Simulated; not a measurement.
Born–Oppenheimer molecular dynamics of CH2ClNSi (6 atoms, charge 0, multiplicity 1). It starts from a relaxed structure.

Level of theory: RKS PBE-D4/def2-SVP.

```json
{
  "ensemble": "NVT, Nosé–Hoover chain",
  "time step": "0.5 fs",
  "steps asked": "150",
  "set temperature": "400 K",
  "thermostat": "time constant 100 fs, chain length 3 (defaults)",
  "seed": "549376"
}
```

Frames 5 fs apart, positions in Å, forces in eV/Å.

Velocities at 10.0 fs (Å/ps):

```
N -4.70 1.15 -6.21
C -1.50 3.81 3.82
Si 0.01 1.02 0.05
Cl 2.24 -2.65 1.45
H 1.81 -7.33 -6.41
H 2.26 10.88 -5.27
```

```xyz
6
Properties=species:S:1:pos:R:3:forces:R:3 time_fs=10.0 energy_less_start_eV=0.102 T=203
N 0.671 -2.197 0.815 0.20 -0.47 0.24
C 0.410 -1.100 0.507 -0.26 -0.19 0.07
Si -0.068 0.535 -0.171 1.62 0.43 0.16
Cl -1.889 0.357 -1.023 -0.78 0.07 -0.34
H 1.065 0.741 -1.174 -0.54 0.22 0.14
H 0.020 1.525 0.965 -0.24 -0.06 -0.26
6
Properties=species:S:1:pos:R:3:forces:R:3 time_fs=15.0 energy_less_start_eV=0.088 T=232
N 0.649 -2.196 0.786 0.16 -0.36 0.24
C 0.400 -1.083 0.526 -0.12 -0.39 0.13
Si -0.061 0.543 -0.171 1.10 0.39 0.15
Cl -1.881 0.344 -1.017 -0.89 0.05 -0.36
H 1.014 0.732 -1.191 -0.09 0.25 -0.13
H 0.005 1.572 0.910 -0.15 0.06 -0.02
6
Properties=species:S:1:pos:R:3:forces:R:3 time_fs=20.0 energy_less_start_eV=0.072 T=264
N 0.630 -2.201 0.761 0.06 -0.04 0.22
C 0.387 -1.073 0.549 0.12 -0.56 0.09
Si -0.045 0.553 -0.168 0.25 0.35 0.00
Cl -1.879 0.331 -1.014 -0.75 0.00 -0.26
H 0.943 0.781 -1.239 0.32 0.16 -0.24
H -0.046 1.632 0.849 0.00 0.10 0.20
6
Properties=species:S:1:pos:R:3:forces:R:3 time_fs=25.0 energy_less_start_eV=0.097 T=218
N 0.612 -2.208 0.740 0.08 -0.32 0.31
C 0.377 -1.073 0.572 0.17 0.09 -0.21
Si -0.026 0.567 -0.167 0.10 0.71 -0.50
Cl -1.881 0.319 -1.012 -0.42 -0.02 -0.11
H 0.927 0.863 -1.321 -0.10 -0.15 0.54
H -0.096 1.703 0.825 0.16 -0.32 -0.03
6
Properties=species:S:1:pos:R:3:forces:R:3 time_fs=30.0 energy_less_start_eV=0.114 T=185
N 0.595 -2.219 0.724 -0.03 0.14 0.28
C 0.370 -1.073 0.592 0.30 0.00 -0.40
Si -0.006 0.586 -0.169 -0.71 0.08 -0.23
Cl -1.887 0.306 -1.011 -0.02 0.04 0.03
H 0.907 0.917 -1.301 0.28 -0.15 0.14
H -0.111 1.712 0.804 0.17 -0.11 0.19
6
Properties=species:S:1:pos:R:3:forces:R:3 time_fs=35.0 energy_less_start_eV=0.125 T=167
N 0.578 -2.227 0.713 -0.09 0.50 0.27
C 0.369 -1.072 0.603 0.31 -0.09 -0.58
Si 0.007 0.606 -0.172 -1.09 -0.59 0.18
Cl -1.892 0.293 -1.009 0.36 0.17 0.11
H 0.952 0.936 -1.250 0.42 -0.07 -0.23
H -0.087 1.694 0.828 0.08 0.08 0.26
6
Properties=species:S:1:pos:R:3:forces:R:3 time_fs=40.0 energy_less_start_eV=0.138 T=144
N 0.559 -2.228 0.707 0.01 0.13 0.32
C 0.374 -1.073 0.603 0.12 0.42 -0.74
Si 0.012 0.622 -0.175 -0.31 -0.49 0.16
Cl -1.895 0.281 -1.007 0.63 0.32 0.15
H 1.073 0.934 -1.230 -0.42 -0.19 0.35
H -0.043 1.683 0.900 -0.02 -0.20 -0.23
6
Properties=species:S:1:pos:R:3:forces:R:3 time_fs=45.0 energy_less_start_eV=0.148 T=127
N 0.541 -2.226 0.706 0.01 0.36 0.28
C 0.381 -1.066 0.589 0.04 0.09 -0.64
Si 0.014 0.633 -0.176 -0.41 -1.02 0.49
Cl -1.894 0.272 -1.004 0.72 0.44 0.14
H 1.119 0.894 -1.151 -0.21 0.04 -0.15
H -0.003 1.638 0.930 -0.15 0.10 -0.11
6
Properties=species:S:1:pos:R:3:forces:R:3 time_fs=50.0 energy_less_start_eV=0.156 T=115
N 0.522 -2.218 0.710 0.05 0.46 0.21
C 0.389 -1.057 0.561 -0.02 -0.26 -0.37
Si 0.013 0.636 -0.173 -0.62 -1.20 0.55
Cl -1.888 0.265 -1.000 0.63 0.47 0.09
H 1.121 0.863 -1.109 0.14 0.23 -0.56
H 0.003 1.614 0.937 -0.18 0.31 0.08
6
Properties=species:S:1:pos:R:3:forces:R:3 time_fs=55.0 energy_less_start_eV=0.116 T=197
N 0.504 -2.204 0.717 0.16 -0.20 0.24
C 0.397 -1.052 0.526 -0.06 0.10 -0.15
Si 0.006 0.629 -0.166 0.15 -0.28 -0.03
Cl -1.878 0.262 -0.995 0.38 0.41 0.02
H 1.128 0.880 -1.170 -0.55 0.10 0.19
H -0.031 1.648 0.948 -0.08 -0.13 -0.28
6
Properties=species:S:1:pos:R:3:forces:R:3 time_fs=60.0 energy_less_start_eV=0.083 T=268
N 0.488 -2.191 0.729 0.18 -0.17 0.17
C 0.405 -1.047 0.487 0.08 -0.32 0.21
Si 0.000 0.620 -0.159 -0.18 0.19 -0.38
Cl -1.865 0.261 -0.990 -0.02 0.27 -0.08
H 1.029 0.925 -1.208 -0.11 0.10 0.06
H -0.085 1.665 0.908 0.05 -0.08 0.02
6
Properties=species:S:1:pos:R:3:forces:R:3 time_fs=65.0 energy_less_start_eV=0.122 T=200
N 0.476 -2.181 0.744 0.20 -0.20 0.12
C 0.413 -1.048 0.452 0.21 -0.54 0.43
Si -0.007 0.611 -0.154 -0.50 0.45 -0.50
Cl -1.853 0.262 -0.986 -0.49 0.11 -0.20
H 0.906 0.998 -1.238 0.46 0.13 -0.24
H -0.129 1.666 0.874 0.12 0.06 0.38
```

Of the whole run (75 fs, mean temperature of the second half 172 K): The conserved energy stayed within 0.038 meV per atom of its start (net change 0.013 meV per atom), so the integration is sound. The mean temperature of the second half is 57 % below the set value. A run of 0.075 ps of so small a system gives no equilibrium averages.

The run took 8.5 min on 1 CPU thread of a shared host.
